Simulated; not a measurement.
Values are calculated unless marked as measured or tabulated.
Question: Code: a radial shooting solver on a logarithmic mesh with Libxc functionals. Model: Dirac Kohn-Sham, PBE, spin-unpolarised, spherical densities, point nucleus; open shells fill j = l - 1/2 first. Each species is in its NIST ground configuration. Rank Au4+, Pt4+, Pb4+, Bi4+, Re4+, Ir4+, Hg4+, Hf4+, Po4+, Ta4+, W4+, Tl4+, Os4+, At4+, Rn4+ by Delta-SCF ionisation energy (eV), largest first.

Answer: Hf4+ 68.750, Pb4+ 68.594, Tl4+ 66.228, Hg4+ 63.848, Au4+ 61.453, Po4+ 59.639, Pt4+ 59.040, Ir4+ 56.605, Bi4+ 56.525, Os4+ 55.683, Rn4+ 53.506, Re4+ 53.165, W4+ 50.630, At4+ 50.539, Ta4+ 48.080.

Timing: 30 timed runs behind this took 0.21 to 0.25 s of wall time each (median 0.23 s), on one thread (processor not recorded).
